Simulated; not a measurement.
# A relaxation, step by step

CH5InOS, closed shell, PBE0-D4/def2-TZVP. Settings:

```yaml
hamiltonian: {xc: pbe0, dispersion: d4}
relax: {f_tol: 0.005, max_steps: 200}
```

Start, a step off a saddle point along its unstable mode:

```json
{"atom": "In1", "x (Å)": "-0.5203", "y (Å)": "-0.5557", "z (Å)": "0.1297"}
{"atom": "O2", "x (Å)": "-0.1134", "y (Å)": "0.1697", "z (Å)": "-1.9823"}
{"atom": "S3", "x (Å)": "-1.6459", "y (Å)": "-1.9675", "z (Å)": "-1.2161"}
{"atom": "H4", "x (Å)": "-0.6108", "y (Å)": "-0.6018", "z (Å)": "-2.1184"}
{"atom": "C5", "x (Å)": "0.4138", "y (Å)": "0.5426", "z (Å)": "1.6847"}
{"atom": "H6", "x (Å)": "0.7721", "y (Å)": "0.2436", "z (Å)": "-2.3833"}
{"atom": "H7", "x (Å)": "-0.0255", "y (Å)": "0.2139", "z (Å)": "2.6277"}
{"atom": "H8", "x (Å)": "0.2456", "y (Å)": "1.6123", "z (Å)": "1.5577"}
{"atom": "H9", "x (Å)": "1.4844", "y (Å)": "0.3429", "z (Å)": "1.7002"}
```

```json
{"step": "1", "energy less the last (meV)": "485.1", "largest force component (eV/Å)": "4.799"}
{"step": "2", "energy less the last (meV)": "85.2", "largest force component (eV/Å)": "0.812"}
{"step": "3", "energy less the last (meV)": "77.9", "largest force component (eV/Å)": "1.322"}
{"step": "4", "energy less the last (meV)": "29.7", "largest force component (eV/Å)": "0.805"}
{"step": "5", "energy less the last (meV)": "22.2", "largest force component (eV/Å)": "0.213"}
{"step": "6", "energy less the last (meV)": "16.7", "largest force component (eV/Å)": "0.411"}
{"step": "7", "energy less the last (meV)": "11.1", "largest force component (eV/Å)": "0.183"}
{"step": "8", "energy less the last (meV)": "2.2", "largest force component (eV/Å)": "0.098"}
{"step": "9", "energy less the last (meV)": "0.2", "largest force component (eV/Å)": "0.022"}
{"step": "10", "energy less the last (meV)": "0.0", "largest force component (eV/Å)": "0.005"}
{"step": "11", "energy less the last (meV)": "0.0", "largest force component (eV/Å)": "0.002"}
```

Step 2, positions (Å) and forces (eV/Å):

```json
{"atom": "In1", "x": "-0.571", "y": "-0.645", "z": "0.192", "Fx": "-0.133", "Fy": "-0.311", "Fz": "0.163"}
{"atom": "O2", "x": "0.024", "y": "0.255", "z": "-1.930", "Fx": "0.037", "Fy": "0.108", "Fz": "-0.205"}
{"atom": "S3", "x": "-1.721", "y": "-2.088", "z": "-1.084", "Fx": "0.069", "Fy": "0.212", "Fz": "0.168"}
{"atom": "H4", "x": "-0.634", "y": "-0.462", "z": "-2.196", "Fx": "0.812", "Fy": "0.286", "Fz": "-0.267"}
{"atom": "C5", "x": "0.389", "y": "0.517", "z": "1.678", "Fx": "-0.025", "Fy": "0.052", "Fz": "0.061"}
{"atom": "H6", "x": "0.845", "y": "0.262", "z": "-2.456", "Fx": "-0.780", "Fy": "-0.310", "Fz": "0.231"}
{"atom": "H7", "x": "0.011", "y": "0.249", "z": "2.670", "Fx": "0.038", "Fy": "0.037", "Fz": "-0.172"}
{"atom": "H8", "x": "0.194", "y": "1.574", "z": "1.483", "Fx": "0.014", "Fy": "-0.075", "Fz": "0.030"}
{"atom": "H9", "x": "1.465", "y": "0.338", "z": "1.644", "Fx": "-0.031", "Fy": "0.002", "Fz": "-0.009"}
```

Step 8, positions (Å) and forces (eV/Å):

```
atom       x       y       z      Fx      Fy      Fz
 In1  -0.629  -0.722   0.269   0.055  -0.001   0.060
  O2   0.032   0.335  -1.933  -0.056   0.004  -0.010
  S3  -1.754  -2.144  -1.006  -0.026   0.003  -0.011
  H4  -0.549  -0.378  -2.265  -0.032  -0.023  -0.001
  C5   0.380   0.504   1.666  -0.061  -0.044  -0.098
  H6   0.857   0.255  -2.418   0.082   0.023   0.013
  H7   0.028   0.294   2.675   0.010   0.007   0.003
  H8   0.184   1.545   1.411   0.000   0.036   0.023
  H9   1.451   0.312   1.601   0.026  -0.005   0.020
```

Step 9, positions (Å) and forces (eV/Å):

```csv
atom,x,y,z,Fx,Fy,Fz
In1,-0.632,-0.731,0.268,-0.014,0.002,0.001
O2,0.016,0.340,-1.929,0.002,-0.011,0.022
S3,-1.773,-2.146,-1.001,0.007,0.001,-0.002
H4,-0.535,-0.391,-2.274,-0.009,0.003,-0.005
C5,0.380,0.502,1.651,0.006,0.002,-0.011
H6,0.871,0.273,-2.364,0.005,0.002,-0.006
H7,0.039,0.295,2.664,0.002,-0.005,-0.006
H8,0.182,1.545,1.402,0.001,-0.002,-0.002
H9,1.452,0.313,1.583,0.000,0.006,0.009
```

Last step (11):

| atom | x (Å) | y (Å) | z (Å) |
| --- | --- | --- | --- |
| In1 | -0.6339 | -0.7345 | 0.2680 |
| O2 | 0.0183 | 0.3381 | -1.9188 |
| S3 | -1.7733 | -2.1491 | -1.0018 |
| H4 | -0.5366 | -0.3853 | -2.2733 |
| C5 | 0.3806 | 0.5018 | 1.6467 |
| H6 | 0.8715 | 0.2746 | -2.3587 |
| H7 | 0.0385 | 0.2974 | 2.6606 |
| H8 | 0.1823 | 1.5437 | 1.3954 |
| H9 | 1.4525 | 0.3134 | 1.5819 |

Hardware: 4 CPU threads of an Arm Neoverse V1, shared host. Wall time about 39 s.
